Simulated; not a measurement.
Am92+, 3 electrons, occupied as [He] 2s1. Method: scalar-relativistic Kohn-Sham, PBEsol, spin-polarised, spherical densities, finite nucleus; open shells are filled with parallel spins first (spin-orbit coupling, left out, can overturn this in heavy ions); Fermi nuclear charge, rms radius 5.9048 fm; computed with a radial shooting solver on a logarithmic mesh with Libxc functionals.

Unscreened Slater integrals over Kohn-Sham orbitals (hartree). They are taken over the spin-up orbitals.

\begin{tabular}{lr}
integral & value \\ \hline
F0(2s,2s) & 17.237 \\
F0(2s,1s) & 24.714 \\
G0(2s,1s) & 2.7706 \\
F0(1s,1s) & 74.259 \\
\end{tabular}

Cost: the run behind this took 0.04 s on one thread (processor not recorded).
